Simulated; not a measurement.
Reactions of H6OSi2Te (`O[SiH]([SiH3])[TeH]`).

Program: an electronic-structure code. Geometries: PBE0-D4/def2-TZVP. ΔE: electronic, gas phase. CBS: MP2 limit from def2 TZ/QZ plus the TZ coupled-cluster correction, frozen cores. This one scheme is used for every species. Elements past krypton have def2 core potentials. For Br, Ga, Ge, Te outer-core shells are correlated without core-valence functions, which leaves a few kJ/mol of doubt a bond. Scalar relativity is left out up to krypton. Each species was taken in one conformer, which may not be the lowest.

(1) Order these by ΔE at CCSD(T)/CBS, lowest first. (Best estimate.)
A. `O[SiH]([SiH3])[TeH]` + H–F → `O[SiH](F)[SiH3]` + H₂Te
B. `O[SiH]([SiH3])[TeH]` + `C[SiH](N)[GaH2]` → `O[SiH]([SiH3])[GaH2]` + `C[SiH](N)[TeH]`
C. `O[SiH]([SiH3])[TeH]` + GeH₄ → `O[SiH]([SiH3])[GeH3]` + H₂Te
D. `O[SiH]([SiH3])[TeH]` + `[CH3][GeH3]` → `[GeH3][CH2][TeH]` + `O[SiH2][SiH3]`
E. `O[SiH]([SiH3])[TeH]` + `F[SiH3]` → `F[SiH2][TeH]` + `O[SiH2][SiH3]`
F. `O[SiH]([SiH3])[TeH]` + `[OH][Ga]([Br])[Br]` → `[SiH3][O][Ga]([Br])[Br]` + `O[SiH2][TeH]`

Largest T1 diagnostic: 0.014, for `O[SiH]([SiH3])[GaH2]`.

## Answers

(1) F (-94.8 kJ/mol), A (-72.3 kJ/mol), B (-2.5 kJ/mol), E (+15.3 kJ/mol), C (+59.9 kJ/mol), D (+111.5 kJ/mol).

Wall-clock times of runs on species here: PBE0-D4/def2-TZVP vibrational analysis (14 runs), 1.2 s to 5 min each. They ran on 2 to 4 threads of various AMD EPYC and Arm Neoverse processors (where recorded), plus one NVIDIA H100 GPU for one of the runs. Some shared hosts and GPUs; development build.
